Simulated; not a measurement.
Reaction (silylene formation by 1,1-elimination): `CC[Si](O)(F)F` → `F[Si]F` + `CCO`

Computed with an electronic-structure code on PBE0-D4/def2-TZVP structures; ΔE is electronic, products minus reactants. CBS: MP2 limit from def2 TZ/QZ plus the TZ coupled-cluster correction, frozen cores. This one scheme is used for every species. Functionals use def2-TZVPP. Each species was taken in one conformer, which may not be the lowest.

CCSD(T)/CBS gives +3.70 eV.

Another level gave +3.82 eV. Which?
A. r2SCAN/def2-TZVPP
B. BLYP/def2-TZVPP
C. revPBE-D4/def2-TZVPP
D. BLYP-D4/def2-TZVPP

A. r2SCAN 3.82, BLYP 3.08, BLYP-D4 3.31, revPBE-D4 3.43 eV.

Largest T1 diagnostic among the species: 0.015.

From BLYP to BHLYP (50 % exact exchange), in def2-TZVPP and without D4, ΔE moves by +0.57 eV. The D4 term adds +0.18 eV with B3LYP and +0.10 eV with PBE0; it sums over pairs of atoms, weighted by their polarisabilities, and B3LYP, whose exchange is more repulsive, gets the larger term. At CCSD(T), def2-SVP lies −0.37 eV from the extrapolated value and def2-TZVPP −0.06 eV.

CCSD(T)/CBS has its own doubt, a few kJ/mol and more with outer-core shells, so smaller differences from it don't rank the levels.

B3LYP here is the variant with VWN-RPA as its local correlation; programs differ in this.

Wall times of runs on species here (3 to 12 atoms): BLYP-D4/def2-TZVPP single point (3 runs), 1.1 to 2.2 s each; PBE0-D4/def2-TZVP vibrational analysis (3 runs), 4.3 s to 3.2 min each. They ran on 2 to 4 threads of Arm Neoverse V2 (where recorded). Some hosts were shared, and the program was a development build.
